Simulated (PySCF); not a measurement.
Cartesian coordinates in Å; atom numbers follow the order of the lines, from 1:
```xyz
13

In    0.3940   -0.3251   -1.9215
O     0.1398   -0.2703    0.3264
C    -1.1678   -0.5173    0.8252
C     0.8570    0.7414    1.0183
H    -1.5827   -1.3463    0.2376
H    -1.8011    0.3776    0.7105
H    -1.1077   -0.8067    1.8857
H     0.3440    1.7126    0.9247
H     0.9535    0.4638    2.0793
H     1.8526    0.7982    0.5594
Cl    2.7301   -0.2222   -2.0269
Cl   -0.8044    1.6545   -2.2892
Cl   -0.7767   -2.3124   -2.3072
```

- GIAO PBE0/pcSseg-1 (def2-TZVP on In) shieldings
- geometry from PBE0-D3(BJ)/def2-SVP
- code: PySCF 2.14
- rapidly exchanging positions averaged, gas phase, single conformer, scalar relativity only through the core potential

δ = σ(ref) − σ, references computed at the same level: TMS for 13C (184.41 ppm), 1H (31.27 ppm); 17O (334.56 ppm) against H2O; 35Cl (943.27 ppm) vs HCl.

```
             atoms  nucleus  count  δ (ppm)
             C3/C4      13C      2        ?
H5/H6/H7/H8/H9/H10       1H      6     3.65
                O2      17O      1        ?
    Cl11/Cl12/Cl13     35Cl      3      -24
```

Fill in the missing shifts.

Answers


- C3/C4: 60.8 ppm, carbon bonded to O, 3 H
- O2: 16.8 ppm, oxygen bonded to 2 C, In

In is described by an effective core potential, so it has no shielding of its own here; spin–orbit effects on the atoms bonded to it, which can be large, are absent, and the values of these neighbours are rough. Shifts are as computed, not scaled to solution data. Of 1309 compounds with measured shifts, 239 miss one by over three times the rms of a fit or turn the order of signals round; such compounds aren't used in these exercises. Experimental scales use liquid or dissolved standards, which lie at an offset from isolated H2O (liquid H2O: subtract about 36 ppm).

The PBE0/pcSseg-1 In:def2-TZVP NMR shielding run behind this (13 atoms in its input) took 36 s on one thread of Arm Neoverse V2, with a peak memory of 1.1 GiB. The host was shared, so the time is rough.
